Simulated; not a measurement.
A set of 12 reactions (substitution), with CCSD(T)/CBS values in kJ/mol:

```tsv
reaction	ΔE
`C=C(N)S[SiH3]` + CH₃OH → `C=C(N)OC` + `[SiH3]S`	-3.3
`C=CSC(F)(F)F` + `OBF` → `FBOC(F)(F)F` + `C=CS`	-9.8
`C#C[CH](O)[GeH3]` + HCl → `O[CH](Cl)[GeH3]` + `C#C`	26.4
`O[Si](O)(F)C[SiH2]Cl` + H–F → `O[Si](O)(F)CF` + `[SiH3]Cl`	144.5
`OC[S][GeH3]` + `O[SiH2]S` → `OCO[SiH2]S` + `[SH][GeH3]`	5.9
`CC(C)C` + `CC(=O)O` → `CC(=O)OC(C)C` + CH₄	14.1
`CCCC(CC)CC` + `N[SiH3]` → `CCN[SiH3]` + `CCCCCC`	35.9
`C=C([SiH3])C[SiH3]` + H–F → `C=C(F)C[SiH3]` + SiH₄	61.8
`N[CH2][GaH][SiH3]` + H₂S → `NCS` + `[SiH3][GaH2]`	35.1
`O=[CH][GaH][F]` + `S=CS` → `O=CSC=S` + `[F][GaH2]`	-24.9
`N=COC[SeH]` + CH₃OH → `COC[SeH]` + `N=CO`	-32.2
`C[O][Zn][CH3]` + `[OH][Al]([OH])[SiH3]` → `C[O][Al]([OH])[SiH3]` + `C[O][ZnH]`	92.2
```

Calculated with an electronic-structure code (gas phase, PBE0-D4/def2-TZVP geometries, no zero-point term in ΔE). CCSD(T)/CBS is the MP2 limit (def2-TZVPP, def2-QZVPP) plus CCSD(T) − MP2 in def2-TZVPP, frozen cores. This one scheme is used for every species. DFT in def2-TZVPP. B3LYP here is the variant with VWN-RPA as its local correlation; programs differ in this. For Ga, Ge, Se outer-core shells are correlated without core-valence functions, which leaves a few kJ/mol of doubt a bond. Scalar relativity is left out up to krypton. One conformer a species, not always the lowest.

(1) Give the mean, mean absolute and largest difference (level minus CCSD(T)/CBS, kJ/mol) for: PBE-D4, r2SCAN-D4, PBE0-D4, B3LYP-D4, PBE, r2SCAN, B3LYP, HF/def2-TZVPP, MP2/def2-TZVPP, SCS-MP2/def2-TZVPP, MP2/def2-QZVPP, SCS-MP2/def2-QZVPP, HF/CBS(def2), CCSD/CBS(def2). (An estimate is asked.)

The largest T1 diagnostic in the set is 0.019, for `O=CSC=S` (customary mark 0.02).

CCSD(T)/CBS is a level of theory with its own doubt, and the functionals carry their triple-zeta basis error, so these figures describe this set and don't rank the functionals.

Answers

(1) The program gave:
```
             level   mean  mean absolute  largest
            PBE-D4   -4.3            6.9    -16.4
         r2SCAN-D4   -7.0            7.5    -22.2
           PBE0-D4   -4.2            5.5    -12.3
          B3LYP-D4   -6.7            7.3    -16.9
               PBE   -6.6            8.9    -25.8
            r2SCAN   -7.7            8.1    -24.9
             B3LYP  -10.5           10.7    -34.4
     HF/def2-TZVPP  -17.4           18.6    -41.3
    MP2/def2-TZVPP    2.3            3.5      8.8
SCS-MP2/def2-TZVPP   -2.4            3.4     -8.0
    MP2/def2-QZVPP    3.9            4.9     12.0
SCS-MP2/def2-QZVPP   -0.8            1.8     -4.6
      HF/CBS(def2)  -17.6           18.6    -41.4
    CCSD/CBS(def2)   -1.3            2.5     -5.0
```

Wall times of runs on species here (2 to 26 atoms): PBE-D4/def2-TZVPP single point (46 runs), 0.2 to 9.6 s each on 2 to 6 threads, plus one NVIDIA H100 GPU for 4 of the runs; B3LYP-D4/def2-TZVPP single point (46 runs), 0.25 to 15 s each on 2 to 6 threads, plus one NVIDIA H100 GPU for 4 of the runs; PBE0-D4/def2-TZVP relaxation (46 runs), 0.6 s to 2.3 min each on 2 to 6 threads, plus one NVIDIA H100 GPU for 6 of the runs; PBE0-D4/def2-TZVP vibrational analysis (33 runs), 1.2 s to 5 min each on 2 to 4 threads, plus one NVIDIA H100 GPU for one of the runs. They ran on various AMD EPYC, Arm Neoverse and Intel Xeon processors (where recorded). Some hosts and some GPUs were shared with other jobs. The program was a development build.
